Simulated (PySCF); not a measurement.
Substituent effects on chemical shifts

Parent skeleton `[CH3:1][SiH:2]([OH:3])[SH:4]`; one hydrogen on atom 2 is replaced by X. Hydrogens on one atom are averaged.

Theoretical values (PySCF): NMR shieldings at PBE0/pcSseg-1/GIAO, GFN2-xTB structure. Averaged over atoms made equivalent by symmetry, fast rotation or ring inversion, no solvent, one conformer, non-relativistic.

Chemical shifts δ = σref − σ; TMS for $^{13}$C, $^{29}$Si, $^{1}$H; $^{17}$O against H2O; CS2 for $^{33}$S, all at this level.

Problem. Give δ (ppm) for X = SCH3, CH3, OH, COOH, OC2H5, C2H5, isopropenyl, OCH3, OCOCH3.

Solution. 
```tsv
X	SMILES	C1	Si2	O3	S4	H(C1)	H(S4)
SCH3	CS[Si@](C)(O)S	6.2	21.3	63.5	-197.9	0.56	0.64
CH3	C[Si](C)(O)S	7.2	28.2	50.8	-220.6	0.32	0.65
OH	C[Si](O)(O)S	5.0	-9.0	64.7	-188.8	0.29	0.42
COOH	C[Si@@](O)(S)C(=O)O	3.0	-7.9	46.8	-215.5	0.56	0.38
OC2H5	CCO[Si@](C)(O)S	4.5	-11.6	64.8	-201.7	0.29	0.77
C2H5	CC[Si@@](C)(O)S	1.7	19.3	61.4	-185.5	0.28	0.46
isopropenyl	C=C(C)[Si@](C)(O)S	4.3	9.0	60.8	-184.3	0.40	0.47
OCH3	CO[Si@](C)(O)S	2.9	-9.0	71.9	-195.4	0.25	0.28
OCOCH3	CC(=O)O[Si@@](C)(O)S	6.2	4.4	73.7	-208.6	0.47	0.64
```

Problem. Which position responds most, and to which substituents?

Solution. Si2: from -11.6 ppm with OC2H5 to 28.2 ppm with CH3.

Experimental scales use liquid or dissolved standards, which lie at an offset from isolated H2O (liquid H2O: subtract about 36 ppm).

Time and hardware: 9 timed runs behind this (PBE0/pcSseg-1 NMR shielding; inputs of 11 to 17 atoms) needed 21 to 64 s of wall time each (median 39 s), on one thread of Arm Neoverse N1 or Intel Xeon at 2.5 GHz. The hosts were shared with other jobs, which can slow a run.
